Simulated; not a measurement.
The numbers below are computed, except where a source is named.
The erbium ion Er3+, configuration [Kr] 4d10 4f11 5s1 5p6 6s1 (not the ground configuration). Code: a radial shooting solver on a logarithmic mesh with Libxc functionals. Model: scalar-relativistic Kohn-Sham, r2SCAN, spin-unpolarised, spherical densities, finite nucleus; meta-GGA in the generalised Kohn-Sham scheme; Fermi nuclear charge, rms radius 5.2516 fm.

Normalised radial functions P(r) = r R(r), r in bohr:

```
   r/bohr * 4p, o 4d, + 6s (the largest magnitude, 1.57, reaches the edge; | marks zero, & curves that meet)
 0.003308                             &+
 0.003851                             o&
 0.004447                             o&
 0.005177                             o&
 0.006027                             o&
  0.00696                             o&
 0.008103                             o+*
 0.009433                             o+*
  0.01089                             o+ *
  0.01268                             o+  *
  0.01476                             o+  *
  0.01705                             o+   *
  0.01985                             +o    *
  0.02311                             +o     *
  0.02669                             +o       *
  0.03107                            +| o       *
  0.03617                            +|  o      *
  0.04177                           + |  o       *
  0.04863                           + |    o     *
  0.05661                           + |     o   *
  0.06538                           + |       &
  0.07612                            +|   *     o
  0.08861                            +*           o
   0.1032                        *    +            o
   0.1191                   *         |+            o
   0.1387               *             | +           o
   0.1615             *               |  +         o
   0.1865              *              |  +      o
   0.2171                  *          | +  o
   0.2527                          * o+
   0.2919                     o     + |     *
   0.3398              o           +  |              *
   0.3955        o                +   |                      *
   0.4568     o                    +  |                          *
   0.5318    o                      + |                          *
   0.6191      o                      |+                      *
    0.715         o                   |   +             *
   0.8323              o              |     +      *
    0.969                   o         |     +*
    1.119                       o     |   *+
    1.303                         o   | &
    1.517                           & |*
    1.752                       +    o*
    2.039                    +        &
    2.374                  +          &
    2.763                 +           &
    3.192                  +          &
    3.715                    +        &
    4.325                       +     &
    4.995                          +  &
    5.815                           + &
     6.77                            +&
    7.819                             &
    9.102                             &
```

4p: eigenvalue -361.86 eV, 2 radial nodes at r = 0.0887, 0.267 bohr, <r> = 0.538 bohr, 90 % of the charge inside 0.782 bohr. 4d: eigenvalue -209.35 eV, 1 radial node at r = 0.246 bohr, <r> = 0.582 bohr, 90 % of the charge inside 0.874 bohr. 6s: eigenvalue -25.740 eV, 5 radial nodes at r = 0.0246, 0.0974, 0.253, 0.584, 1.44 bohr, <r> = 2.91 bohr, 90 % of the charge inside 4.11 bohr.

Timing: the run behind this took 0.18 s of wall time on one thread (processor not recorded).
